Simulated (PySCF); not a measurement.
Electron affinity of Po by level of theory

Po⁻ [Xe] 4f14 5d10 6s2 6p5 (2P) → Po [Xe] 4f14 5d10 6s2 6p4 (3P), as a difference of total energies. Calculation: PySCF 2.14, in aug-cc-pwCVTZ-DK3 with one added diffuse shell each of s, d, f type (12s10p9d6f1g, 138 functions); scalar relativity by spin-free X2C-1e. Correlated levels: valence: [Xe] 4f14 5d10 frozen; valence and next inner shell: [Kr] 4d10 4f14 frozen. The calculations carry no spin-orbit coupling.

```csv
method,electron affinity (eV)
UHF,0.918
LDA,2.225
PBE,1.961
r2SCAN,1.878
MP2 (valence),1.705
MP2 (valence and next inner shell),1.818
SCS-MP2 (valence and next inner shell),1.776
```

Question: Estimate what SCS-MP2 (valence) gives.

Answer: 1.709 eV, closest to MP2 (valence) among the rows shown.

Question: Estimate what PBE0 gives.

Answer: 1.900 eV, closest to r2SCAN among the rows shown.

Spin-orbit coupling is strong in these open shells (close to jj coupling). The scalar numbers leave it out and a first-order estimate fails, so it can dominate the gap to the real levels.

In the anion the highest occupied orbital energy is positive at LDA, PBE, r2SCAN, a self-interaction effect; the basis confines that electron, and the energy difference can still be sensible.
